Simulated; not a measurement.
Values are calculated unless marked as measured or tabulated.
The astatine ion At23+, configuration [Kr] 4d10 4f14 5s2.

Code: a radial shooting solver on a logarithmic mesh with Libxc functionals. Model: Dirac Kohn-Sham, BLYP, spin-unpolarised, spherical densities, finite nucleus; Fermi nuclear charge, rms radius 5.5391 fm.

Energy parts (eV):
part                       energy
total                  -617971.91
kinetic                 729358.30
electron-nucleus      -1535412.39
Hartree                 198837.76
exchange-correlation    -10755.59

Orbitals (lengths in bohr, moments of r in powers of bohr; <r^-3> diverges for s and p1/2; r(90%) holds 90 % of the orbital's charge):
orbital	occ.	eigenvalue (eV)	r(90%)	<1/r>	<r^4>	<r^-3>	small-component weight
1s1/2	2	-96273.77	0.0281	107.1	2.957e-07	-	1.06e-01
2s1/2	2	-17914.96	0.100	26.68	0.00004164	-	2.46e-02
2p1/2	2	-17262.85	0.0872	26.65	0.00002429	-	2.48e-02
2p3/2	4	-14660.57	0.0995	20.81	0.00004093	26600	2.15e-02
3s1/2	2	-4796.408	0.243	9.779	0.001489	-	8.36e-03
3p1/2	2	-4498.871	0.235	9.694	0.001279	-	8.32e-03
3p3/2	4	-3910.960	0.258	8.161	0.001874	6391	7.38e-03
3d3/2	4	-3423.522	0.232	8.065	0.001211	1128	7.27e-03
3d5/2	6	-3299.613	0.239	7.732	0.001356	905.6	7.02e-03
4s1/2	2	-1549.117	0.517	4.191	0.03104	-	2.96e-03
4p1/2	2	-1417.699	0.523	4.086	0.03210	-	2.87e-03
4p3/2	4	-1268.616	0.570	3.562	0.04533	1636	2.51e-03
4d3/2	4	-1054.373	0.583	3.383	0.04895	267.1	2.32e-03
4d5/2	6	-1026.149	0.598	3.269	0.05389	209.7	2.23e-03
4f5/2	6	-746.0975	0.618	2.993	0.06020	49.62	1.91e-03
4f7/2	8	-739.1081	0.624	2.952	0.06287	46.98	1.88e-03
5s1/2	2	-688.9648	1.01	1.980	0.4534	-	1.07e-03

The highest occupied level is 5s1/2 at -688.96 eV. Summed over all electrons, <r^2> = 7.482 bohr^2, which gives a Langevin (diamagnetic) susceptibility term of -5.93 x 10^-6 cm^3/mol. For comparison, the ionisation energy in NIST's Atomic Spectra Database is 720 eV (theoretical). In exact Kohn-Sham theory the highest level is minus the ionisation energy, but local and semilocal functionals leave it too shallow, through self-interaction and a potential that decays too fast; potentials with the right tail come closer.

Cost: the run behind this took 0.13 s of wall time on one thread (processor not recorded).
